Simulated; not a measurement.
Thionyl fluoride, SOF₂, in a triplet state (its ground state is a pyramidal closed-shell singlet). The starting geometry is planar, so the relaxation stays in that plane; no frequencies were computed, and the end point may be a saddle rather than a minimum.

Input (B3LYP-D3(BJ)/def2-TZVP):

Input:
```yaml
crystal:
  periodic: [false, false, false]
  atoms:
    - {symbol: O, position_ang: [1.36751173, 0.03767868, -0.12361264]}
    - {symbol: S, position_ang: [-0.06576924, -0.00120288, 0.00897028]}
    - {symbol: F, position_ang: [-0.70688904, 1.68329596, -0.07593093]}
    - {symbol: F, position_ang: [-0.58892913, -1.71741307, 0.20146878]}
basis:
  gaussian:
    orbitals: def2-TZVP
hamiltonian:
  xc: b3lyp
  dispersion: d3bj
magnetization: {spin_polarized: true, initial_magnetization: 2}
relax: {f_tol: 0.002, max_steps: 150}
```

Output:

```
WARN dft: RAYON_NUM_THREADS=1 ignored (pool sized by the plan → 1); use --threads N
Functional definition: B3LYP
integrals: 0.04 GiB planned
734 factors; their error is unknown
mean field: 0.53 GiB planned
mean field evaluation 1: about -18309.5168 eV, gradient 4.7e1 eV
mean field evaluation 2: about -18275.8443 eV, gradient 1.1e2 eV
mean field evaluation 4: about -18316.2108 eV, gradient 9.6e0 eV
mean field evaluation 8: about -18316.4961 eV, gradient 1.1e-1 eV
mean field evaluation 16: about -18316.5406 eV, gradient 2.5e-4 eV
mean field -18316.54059704 eV, -673.1204515443 hartree, gradient 1.9e-5 eV, S^2 2.014311; 0 other end points of the search recorded, 0 dependent functions left out
the calculation of the forces begins
reference -18316.54076007 eV, -673.1204575355 hartree; 22, 20 occupied and 108, 110 virtual orbitals, 734 factors
relax step   1: F+E_penalty+E_count = -18316.63050900 eV  Δ(F+E_penalty+E_count) = +0.000e0 eV  max|allowed force component| = 1.232e0 eV/Å  Δτ_max = 0.0000 Å  (34 SCF iters, accepted)
these checks for a lower state are left out or cut short: starts, cluster_reference, orbital_swaps, neighbouring_geometries, increment
integrals: 0.04 GiB planned
734 factors; their error is unknown
mean field: 0.53 GiB planned
mean field -18316.61603019 eV, -673.1232236612 hartree, gradient 2.3e-5 eV, S^2 2.012750; 0 other end points of the search recorded, 0 dependent functions left out
the calculation of the forces begins
reference -18316.61619320 eV, -673.1232296517 hartree; 22, 20 occupied and 108, 110 virtual orbitals, 734 factors
relax step   2: F+E_penalty+E_count = -18316.70628880 eV  Δ(F+E_penalty+E_count) = -7.578e-2 eV  max|allowed force component| = 9.659e-1 eV/Å  Δτ_max = 0.0386 Å  (35 SCF iters, accepted)
these checks for a lower state are left out or cut short: starts, cluster_reference, orbital_swaps, neighbouring_geometries, increment
integrals: 0.04 GiB planned
734 factors; their error is unknown
mean field: 0.53 GiB planned
mean field evaluation 32: about -18316.3484 eV, gradient 9.4e-5 eV
mean field -18316.34835068 eV, -673.1133866207 hartree, gradient 1.6e-5 eV, S^2 2.010677; 0 other end points of the search recorded, 0 dependent functions left out
the calculation of the forces begins
reference -18316.34851419 eV, -673.1133926297 hartree; 22, 20 occupied and 108, 110 virtual orbitals, 734 factors
relax step   3: F+E_penalty+E_count = -18316.43991103 eV  Δ(F+E_penalty+E_count) = +2.664e-1 eV  max|allowed force component| = 2.472e0 eV/Å  Δτ_max = 0.1956 Å  (40 SCF iters, rejected (line search))
these checks for a lower state are left out or cut short: starts, cluster_reference, orbital_swaps, neighbouring_geometries, increment
integrals: 0.04 GiB planned
734 factors; their error is unknown
mean field: 0.53 GiB planned
mean field -18316.69660490 eV, -673.1261847272 hartree, gradient 1.6e-5 eV, S^2 2.009874; 0 other end points of the search recorded, 0 dependent functions left out
the calculation of the forces begins
reference -18316.69676891 eV, -673.1261907545 hartree; 22, 20 occupied and 108, 110 virtual orbitals, 734 factors
relax step   4: F+E_penalty+E_count = -18316.78788528 eV  Δ(F+E_penalty+E_count) = -8.160e-2 eV  max|allowed force component| = 3.344e-1 eV/Å  Δτ_max = 0.0707 Å  (36 SCF iters, accepted)
these checks for a lower state are left out or cut short: starts, cluster_reference, orbital_swaps, neighbouring_geometries, increment
integrals: 0.04 GiB planned
734 factors; their error is unknown
mean field: 0.53 GiB planned
mean field -18316.70374234 eV, -673.1264470233 hartree, gradient 1.8e-5 eV, S^2 2.009962; 0 other end points of the search recorded, 0 dependent functions left out
the calculation of the forces begins
reference -18316.70390616 eV, -673.1264530436 hartree; 22, 20 occupied and 108, 110 virtual orbitals, 734 factors
relax step   5: F+E_penalty+E_count = -18316.79490627 eV  Δ(F+E_penalty+E_count) = -7.021e-3 eV  max|allowed force component| = 2.246e-1 eV/Å  Δτ_max = 0.0309 Å  (35 SCF iters, accepted)
these checks for a lower state are left out or cut short: starts, cluster_reference, orbital_swaps, neighbouring_geometries, increment
integrals: 0.04 GiB planned
734 factors; their error is unknown
mean field: 0.53 GiB planned
mean field -18316.70360713 eV, -673.1264420545 hartree, gradient 1.4e-5 eV, S^2 2.009709; 0 other end points of the search recorded, 0 dependent functions left out
the calculation of the forces begins
reference -18316.70377056 eV, -673.1264480603 hartree; 22, 20 occupied and 108, 110 virtual orbitals, 734 factors
relax step   6: F+E_penalty+E_count = -18316.79487679 eV  Δ(F+E_penalty+E_count) = +2.948e-5 eV  max|allowed force component| = 3.679e-1 eV/Å  Δτ_max = 0.0131 Å  (34 SCF iters, rejected (line search))
these checks for a lower state are left out or cut short: starts, cluster_reference, orbital_swaps, neighbouring_geometries, increment
integrals: 0.04 GiB planned
734 factors; their error is unknown
mean field: 0.53 GiB planned
mean field -18316.70468180 eV, -673.1264815478 hartree, gradient 1.2e-5 eV, S^2 2.009834; 0 other end points of the search recorded, 0 dependent functions left out
the calculation of the forces begins
reference -18316.70484547 eV, -673.1264875625 hartree; 22, 20 occupied and 108, 110 virtual orbitals, 734 factors
relax step   7: F+E_penalty+E_count = -18316.79589836 eV  Δ(F+E_penalty+E_count) = -9.921e-4 eV  max|allowed force component| = 2.253e-2 eV/Å  Δτ_max = 0.0064 Å  (35 SCF iters, accepted)
these checks for a lower state are left out or cut short: starts, cluster_reference, orbital_swaps, neighbouring_geometries, increment
integrals: 0.04 GiB planned
734 factors; their error is unknown
mean field: 0.54 GiB planned
mean field evaluation 64: about -18316.6597 eV, gradient 2.8e-1 eV
mean field -18316.70485506 eV, -673.1264879151 hartree, gradient 1.3e-5 eV, S^2 2.009831; 0 other end points of the search recorded, 0 dependent functions left out
the calculation of the forces begins
reference -18316.70501864 eV, -673.1264939265 hartree; 22, 20 occupied and 108, 110 virtual orbitals, 734 factors
relax step   8: F+E_penalty+E_count = -18316.79606295 eV  Δ(F+E_penalty+E_count) = -1.646e-4 eV  max|allowed force component| = 8.460e-3 eV/Å  Δτ_max = 0.0054 Å  (34 SCF iters, accepted)
these checks for a lower state are left out or cut short: starts, cluster_reference, orbital_swaps, neighbouring_geometries, increment
integrals: 0.04 GiB planned
734 factors; their error is unknown
mean field: 0.53 GiB planned
mean field -18316.70486065 eV, -673.1264881203 hartree, gradient 2.6e-5 eV, S^2 2.009817; 0 other end points of the search recorded, 0 dependent functions left out
the calculation of the forces begins
reference -18316.70502421 eV, -673.1264941310 hartree; 22, 20 occupied and 108, 110 virtual orbitals, 734 factors
relax step   9: F+E_penalty+E_count = -18316.79607291 eV  Δ(F+E_penalty+E_count) = -9.959e-6 eV  max|allowed force component| = 2.886e-4 eV/Å  Δτ_max = 0.0015 Å  (28 SCF iters, accepted)
integrals: 0.04 GiB planned
734 factors; their error is unknown
mean field: 0.53 GiB planned
mean field -18316.70486065 eV, -673.1264881203 hartree, gradient 2.7e-5 eV, S^2 2.009817; 1 other end points of the search recorded, 0 dependent functions left out
the calculation of the forces begins
reference -18316.70502421 eV, -673.1264941310 hartree; 22, 20 occupied and 108, 110 virtual orbitals, 734 factors
Total energy: -18316.79623647 eV, -673.1298461198 hartree
Atom 0 at     1.410745     0.038185    -0.135842 Å, force     0.000289    -0.000045    -0.000002 eV/Å
Atom 1 at    -0.036420    -0.000425     0.006456 Å, force    -0.000254     0.000105    -0.000055 eV/Å
Atom 2 at    -0.738604     1.550491    -0.057778 Å, force    -0.000022    -0.000249     0.000047 eV/Å
Atom 3 at    -0.629797    -1.585892     0.198060 Å, force    -0.000013     0.000189     0.000009 eV/Å
Dipole moment:    -0.162285    -0.004337     0.015961 e Å
```
